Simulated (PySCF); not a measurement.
## A series of related compounds

GIAO PBE0/pcSseg-1 with x2c-TZVPall-2c (s decontracted) on the heavy atoms, X2C, PBE0-D3(BJ)/def2-SVP geometries, gas phase, PySCF. M is the heaviest atom of each compound, L the lightest kind of atom bonded to it; the spin change is spin–orbit less spin-free X2C; one conformer each, equivalent atoms averaged; a dash stands where the basis or a missing run makes a value unusable.

Known, with spin–orbit coupling:
```json
{"compound": "Rh(C5H4F)(CO)2", "M": "Rh", "σ(M), ppm": "1265", "δ(M), ppm (reference)": "-12698 (Rh(H2O)6(3+))", "L": "C", "σ(L), ppm": "40.0", "spin change at L, ppm": "+1.5", "size of Vzz(M), au": "1.89"}
```

Problem. Fill in the table for: Rh(C5H4OH)(CO)2; RhCp(CO)2.

Solution. 
```
       compound   M  σ(M), ppm  δ(M), ppm (reference)  L  σ(L), ppm  spin change at L, ppm  size of Vzz(M), au
Rh(C5H4OH)(CO)2  Rh       1261  -12694 (Rh(H2O)6(3+))  C       42.3                   +0.6                1.75
      RhCp(CO)2  Rh       1392  -12824 (Rh(H2O)6(3+))  C       93.9                   +0.7                1.96
```

Cost: 6 timed runs behind this (inputs of 15 to 16 atoms) took 84 s to 5.2 min of wall time each (median 3.2 min), on one thread of AMD EPYC 9R14 or Intel Xeon 6975P-C. The hosts were shared with other jobs.
